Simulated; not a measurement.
Isolated molecules relaxed with PBE0-D4/def2-TZVP; ΔE leaves out vibrations. CBS: MP2 limit from def2 TZ/QZ plus the TZ coupled-cluster correction, frozen cores. This one scheme is used for every species. DFT in def2-TZVPP. For Se outer-core shells are correlated without core-valence functions, which leaves a few kJ/mol of doubt a bond. Scalar relativity is left out up to krypton. Each species was taken in one conformer, which may not be the lowest.

`C[SiH](O)[SeH]` + CH₃OH → `CO[SiH](C)[SeH]` + H₂O  (ligand exchange at the Si–O bond)

Task: Is it downhill or uphill in electronic energy at CCSD(T)/CBS, and by how much? (Estimate.)

Result: Computed: Downhill: ΔE = -5.0 kJ/mol.

Task: What do these levels give: r2SCAN-D4, PBE, r2SCAN, HF/def2-TZVPP, HF/def2-QZVPP, MP2/def2-QZVPP? (Best estimate.)

Result: The calculation gave: r2SCAN-D4 -0.2, PBE 3.8, r2SCAN 1.3, HF/def2-TZVPP 4.8, HF/def2-QZVPP 4.2, MP2/def2-QZVPP -5.9 kJ/mol.

Largest T1 diagnostic among the species: 0.010.

The D4 term adds −7.2 kJ/mol with B3LYP and −4.2 kJ/mol with PBE0; it sums over pairs of atoms, weighted by their polarisabilities, and B3LYP, whose exchange is more repulsive, gets the larger term. In def2-TZVPP, CCSD(T) changes the Hartree–Fock value by −7.9 kJ/mol (the triples alone add −1.2 kJ/mol) and MP2 changes it by −9.4 kJ/mol.

B3LYP here is the variant with VWN-RPA as its local correlation; programs differ in this.

Wall-clock times of runs on species here (3 to 13 atoms): PBE0-D4/def2-TZVPP single point (4 runs), 0.2 to 3.4 s each on 2 to 4 threads, plus one NVIDIA H100 GPU for one of the runs; CCSD(T)/def2-QZVPP single point (2 runs), 1.4 to 87 s each on 2 threads. They ran on AMD EPYC 7R13 or Intel Xeon 6975P-C (where recorded). Some hosts and some GPUs were shared, and the program was a development build.
